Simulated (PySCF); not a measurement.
Be(Cl)(OSiH3) (BeClH3OSi), SMILES [Be]([O][SiH3])[Cl]. Heavy atoms are numbered as in [Be:1]([Cl:2])[O:3][SiH3:4]. Hydrogens are named by the atom that carries them.

Coordinates come from a PBE0-D3(BJ)/def2-SVP optimisation. Other conformers were not sampled.

Method: r2SCAN/def2-TZVPD in PySCF.

Mulliken values depend strongly on the basis, most of all with diffuse functions as here. ESP charges are fitted to the potential on shells at 1.4 to 2.0 van der Waals radii. Atomic charges (e), one atom of each kind:

```json
[
 {"atom": "Be1", "IAO": "1.59", "meta-Löwdin": "1.44", "Mulliken": "-0.01", "ESP fit": "0.47"},
 {"atom": "Cl2", "IAO": "-0.75", "meta-Löwdin": "-0.68", "Mulliken": "-0.27", "ESP fit": "-0.26"},
 {"atom": "O3", "IAO": "-1.27", "meta-Löwdin": "-1.17", "Mulliken": "0.18", "ESP fit": "-0.28"},
 {"atom": "Si4 (SiH3)", "IAO": "0.90", "meta-Löwdin": "0.77", "Mulliken": "0.25", "ESP fit": "0.25"},
 {"atom": "H on Si4", "IAO": "-0.16", "meta-Löwdin": "-0.12", "Mulliken": "-0.05", "ESP fit": "-0.06"}
]
```
